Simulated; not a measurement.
Values are calculated unless marked as measured or tabulated.
All-electron atom: the rutherfordium ion Rf3+ in [Rn] 5f14 7s1 (the NIST ground configuration).

Level of theory: scalar-relativistic Kohn-Sham, OLYP, spin-polarised, spherical densities, point nucleus; open shells are filled with parallel spins first (spin-orbit coupling, left out, can overturn this in heavy ions) (a radial shooting solver on a logarithmic mesh with Libxc functionals).

Energy parts (eV):
total: -1048590.16
kinetic: 1323039.20
electron-nucleus: -2734541.33
Hartree: 379370.02
exchange-correlation: -16458.05

Orbitals (lengths in bohr, moments of r in powers of bohr; <r^-3> diverges for s and p1/2):
| orbital | occ. | eigenvalue (eV) | <r> | <r^-3> | <1/r> |
|---|---|---|---|---|---|
| 1s up | 1 | -158327.2 | 0.01119 | - | 158.3 |
| 1s down | 1 | -158327.2 | 0.01119 | - | 158.3 |
| 2s up | 1 | -31147.96 | 0.04696 | - | 37.29 |
| 2s down | 1 | -31147.95 | 0.04696 | - | 37.29 |
| 2p up | 3 | -24448.12 | 0.04577 | 81810 | 28.35 |
| 2p down | 3 | -24448.11 | 0.04577 | 81810 | 28.35 |
| 3s up | 1 | -8183.548 | 0.1218 | - | 13.49 |
| 3s down | 1 | -8183.541 | 0.1218 | - | 13.49 |
| 3p up | 3 | -6376.162 | 0.1295 | 20860 | 11.05 |
| 3p down | 3 | -6376.155 | 0.1295 | 20860 | 11.05 |
| 3d up | 5 | -5123.570 | 0.1187 | 2029 | 10.07 |
| 3d down | 5 | -5123.563 | 0.1187 | 2029 | 10.07 |
| 4s up | 1 | -2251.726 | 0.2609 | - | 5.908 |
| 4s down | 1 | -2251.715 | 0.2608 | - | 5.908 |
| 4p up | 3 | -1665.718 | 0.2875 | 5849 | 4.964 |
| 4p down | 3 | -1665.705 | 0.2875 | 5849 | 4.965 |
| 4d up | 5 | -1188.184 | 0.2968 | 530.6 | 4.469 |
| 4d down | 5 | -1188.170 | 0.2968 | 530.6 | 4.469 |
| 4f up | 7 | -717.6640 | 0.2848 | 123.6 | 4.127 |
| 4f down | 7 | -717.6507 | 0.2848 | 123.6 | 4.127 |
| 5s up | 1 | -555.6182 | 0.5238 | - | 2.758 |
| 5s down | 1 | -555.6000 | 0.5238 | - | 2.758 |
| 5p up | 3 | -365.4808 | 0.5995 | 1565 | 2.304 |
| 5p down | 3 | -365.4608 | 0.5995 | 1565 | 2.304 |
| 5d up | 5 | -198.5301 | 0.6877 | 120.7 | 1.944 |
| 5d down | 5 | -198.5014 | 0.6877 | 120.7 | 1.944 |
| 6s up | 1 | -106.5998 | 1.133 | - | 1.181 |
| 6s down | 1 | -106.5430 | 1.132 | - | 1.182 |
| 6p up | 3 | -61.6106 | 1.430 | 250.9 | 0.9049 |
| 6p down | 3 | -61.4066 | 1.425 | 253.2 | 0.9084 |
| 5f up | 7 | -46.3581 | 0.9307 | 16.55 | 1.416 |
| 5f down | 7 | -46.2970 | 0.9291 | 16.58 | 1.418 |
| 7s up | 1 | -28.1540 | 2.697 | - | 0.4685 |
| 7s down | 0 | -28.0490 | 2.743 | - | 0.4570 |

The highest occupied level is 7s up at -28.154 eV. For comparison, the ionisation energy in NIST's Atomic Spectra Database is 31.87 eV (theoretical). In exact Kohn-Sham theory the highest level is minus the ionisation energy, but local and semilocal functionals leave it too shallow, through self-interaction and a potential that decays too fast; potentials with the right tail come closer.

The run behind this needed 0.36 s (wall time) on one thread (processor not recorded).
